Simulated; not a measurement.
The protactinium ion Pa3+, configuration [Rn] 5f2 (the NIST ground configuration). Calculated with a radial shooting solver on a logarithmic mesh with Libxc functionals: scalar-relativistic Kohn-Sham, PBEsol, spin-polarised, spherical densities, point nucleus; open shells are filled with parallel spins first (spin-orbit coupling, left out, can overturn this in heavy ions).

Local quantities along the radius. ELF = 1/(1 + alpha^2) is the electron localisation function; alpha = (tau - tau_W)/tau_unif compares the Pauli kinetic energy density with that of the uniform gas (summed over spins); s = |grad rho|/(2 (3 pi^2)^(1/3) rho^(4/3)) is the reduced gradient; r v_xc is r times the local exchange-correlation potential of spin up (hartree bohr). tau is taken from the large components.

r (bohr)     ELF    alpha       s   r v_xc
0.0005511  1.000  0.01705   1.322  -0.1121
0.0006365  1.000  0.01776   1.210  -0.1181
0.000741   1.000  0.01864   1.107  -0.1258
0.0008558  1.000  0.01962   1.022  -0.1346
0.0009883  1.000  0.02080  0.9481  -0.1448
0.001151   1.000  0.02229  0.8811  -0.1573
0.001329   0.999  0.02400  0.8270  -0.1708
0.001547   0.999  0.02622  0.7787  -0.1868
0.001786   0.999  0.02884  0.7407  -0.2038
0.002063   0.999  0.03210  0.7095  -0.2224
0.002402   0.999  0.03648  0.6837  -0.2440
0.002774   0.998  0.04186  0.6656  -0.2660
0.003204   0.998  0.04888  0.6533  -0.2894
0.003729   0.997  0.05882  0.6466  -0.3155
0.004307   0.995  0.07172  0.6461  -0.3411
0.004974   0.992  0.08965  0.6513  -0.3671
0.005791   0.987   0.1169  0.6627  -0.3943
0.006688   0.977   0.1548  0.6788  -0.4192
0.007785   0.956   0.2152  0.7002  -0.4436
0.008991   0.916   0.3028  0.7220  -0.4642
0.01038    0.841   0.4353  0.7401  -0.4817
0.01209    0.708   0.6425  0.7449  -0.4968
0.01396    0.549   0.9069  0.7211  -0.5088
0.01612    0.412    1.194  0.6552  -0.5212
0.01877    0.340    1.393  0.5397  -0.5410
0.02168    0.349    1.365  0.4158  -0.5753
0.02503    0.430    1.151  0.3216  -0.6290
0.02914    0.563   0.8803  0.2814  -0.6998
0.03366    0.677   0.6908  0.2945  -0.7678
0.03918    0.739   0.5942  0.3429  -0.8295
0.04525    0.732   0.6045  0.4034  -0.8709
0.05226    0.652   0.7307  0.4578  -0.8923
0.06084    0.496    1.008  0.4721  -0.8973
0.07026    0.372    1.300  0.4058  -0.9037
0.08115    0.362    1.327  0.2847  -0.9458
0.09447    0.484    1.033  0.2060   -1.044
0.1091     0.633   0.7612  0.2255   -1.146
0.127      0.706   0.6448  0.3114   -1.217
0.1467     0.655   0.7253  0.4111   -1.228
0.1694     0.474    1.053  0.4648   -1.189
0.1972     0.310    1.491  0.3646   -1.152
0.2278     0.361    1.330  0.1934   -1.231
0.263      0.562   0.8824  0.1585   -1.366
0.3062     0.703   0.6506  0.2495   -1.475
0.3536     0.702   0.6513  0.3792   -1.490
0.4084     0.577   0.8557  0.5074   -1.413
0.4754     0.372    1.298  0.5481   -1.287
0.5491     0.320    1.458  0.4228   -1.233
0.6392     0.483    1.034  0.3189   -1.293
0.7382     0.636   0.7563  0.3674   -1.344
0.8526     0.628   0.7704  0.4803   -1.337
0.9925     0.492    1.016  0.5802   -1.270
1.146      0.379    1.281  0.5879   -1.204
1.324      0.397    1.233  0.5350   -1.180
1.541      0.537   0.9286  0.5460   -1.177
1.78       0.649   0.7356  0.6732   -1.150
2.055      0.658   0.7211  0.9148   -1.073
2.393      0.543   0.9180   1.335  -0.9254
2.763      0.324    1.444   1.994  -0.7254
3.217      0.106    2.901   3.198  -0.5409
3.715      0.021    6.878   5.298  -0.4533
4.291      0.003    19.76   9.371  -0.3662
4.995      0.000    71.40   18.32  -0.2455
5.769      0.000    265.7   36.78  -0.1459

On this mesh the ELF has minima near r = 0.019, 0.081, 0.20, 0.55, 1.1 bohr, which separate the shells, and maxima near 0.039 (0.74), 0.13 (0.71), 0.31 (0.70), 0.74 (0.64), 2.1 (0.66).

Self-consistent cycle (total energy in hartree, residual of the potential): 1: -27174.53001, 2e+01; 2: -27194.14980, 1e+01; 3: -27198.21355, 1e+00; 4: -27197.84785, 6e-01; 5: -27197.89106, 1e-01; 6: -27197.90177, 4e-02; 7: -27197.90226, 3e-03; 8: -27197.90228, 8e-04; 9: -27197.90228, 8e-05; 10: -27197.90228, 4e-05; 11: -27197.90228, 2e-06; 12: -27197.90228, 1e-07; 13: -27197.90228, 3e-08; 14: -27197.90228, 3e-09.

Run time: the calculation behind this took 0.47 s of wall time on one thread (processor not recorded).
